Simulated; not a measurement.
C$_{7}$H$_{19}$GaN$_{2}$O, SMILES `CC(C)[O][Ga]([N](C)C)[N](C)C`. The species carries charge 0 and has multiplicity 1. Geometry: relaxed with PBE0-D4/def2-TZVP. It is one conformer, not always the lowest.

```xyz
30

C     0.138    0.025   -2.748
C     1.473    0.162   -2.036
C     1.883    1.618   -1.908
O     1.461   -0.491   -0.789
Ga    0.151   -0.357    0.430
N    -0.107    1.183    1.369
C    -1.323    1.510    2.063
C     0.928    2.165    1.550
N    -0.782   -1.888    0.720
C    -1.649   -2.129    1.841
C    -0.701   -3.001   -0.188
H    -0.647    0.551   -2.188
H    -0.147   -1.025   -2.839
H     0.171    0.461   -3.750
H     2.234   -0.355   -2.637
H     2.831    1.700   -1.371
H     1.125    2.185   -1.359
H     2.004    2.078   -2.892
H    -1.698    2.500    1.759
H    -2.112    0.787    1.845
H    -1.186    1.542    3.155
H     1.839    1.875    1.025
H     0.623    3.153    1.171
H     1.182    2.293    2.613
H    -1.612   -1.304    2.555
H    -1.353   -3.041    2.381
H    -2.698   -2.264    1.535
H     0.023   -2.798   -0.979
H    -0.379   -3.916    0.331
H    -1.672   -3.220   -0.659
```

Q: What is the dipole moment at B3LYP/def2-TZVPP? (Best estimate.)

A: the program gave: 1.21 D, with components (-1.04, 0.62, 0.02) D in this frame, pointing from negative to positive charge.

Q: And with PBE, r2SCAN, ωB97M-V? (Estimate.)

A: The calculation gave: PBE 1.16 D, r2SCAN 1.19 D, ωB97M-V 1.21 D.

Q: Give the Mulliken charges with B3LYP, ωB97M-V, PBE in def2-TZVPP. (Best estimate.)

A: The calculation gave: 
| atom | B3LYP | ωB97M-V | PBE |
| --- | --- | --- | --- |
| C1 | -0.30 | -0.35 | -0.28 |
| C2 | 0.24 | 0.13 | 0.21 |
| C3 | -0.28 | -0.34 | -0.26 |
| O4 | -0.44 | -0.41 | -0.36 |
| Ga5 | 0.34 | 0.34 | 0.18 |
| N6 | -0.20 | -0.20 | -0.12 |
| C7 | -0.17 | -0.25 | -0.18 |
| C8 | -0.17 | -0.26 | -0.17 |
| N9 | -0.19 | -0.20 | -0.11 |
| C10 | -0.18 | -0.25 | -0.18 |
| C11 | -0.17 | -0.23 | -0.17 |
| H12 | 0.07 | 0.10 | 0.07 |
| H13 | 0.10 | 0.12 | 0.09 |
| H14 | 0.08 | 0.11 | 0.07 |
| H15 | 0.04 | 0.08 | 0.04 |
| H16 | 0.09 | 0.12 | 0.08 |
| H17 | 0.07 | 0.10 | 0.07 |
| H18 | 0.08 | 0.11 | 0.07 |
| H19 | 0.08 | 0.11 | 0.08 |
| H20 | 0.08 | 0.10 | 0.08 |
| H21 | 0.08 | 0.11 | 0.08 |
| H22 | 0.09 | 0.11 | 0.09 |
| H23 | 0.08 | 0.11 | 0.07 |
| H24 | 0.08 | 0.11 | 0.08 |
| H25 | 0.09 | 0.10 | 0.08 |
| H26 | 0.08 | 0.11 | 0.08 |
| H27 | 0.08 | 0.11 | 0.08 |
| H28 | 0.09 | 0.10 | 0.08 |
| H29 | 0.08 | 0.10 | 0.07 |
| H30 | 0.08 | 0.11 | 0.08 |

B3LYP here is the variant with VWN-RPA as its local correlation; programs differ in this.

Wall-clock times of runs on this molecule (30 atoms): PBE0-D4/def2-TZVPP single point, 2.2 s; B97M-V/def2-TZVPP single point, 3 s; wB97M-V/def2-TZVPP single point, 4.1 s; PBE0-D4/def2-TZVP relaxation, 34 s. They ran on one NVIDIA H100 GPU, with 11 threads of AMD EPYC 7R13. The hosts were shared, and the program was a development build.
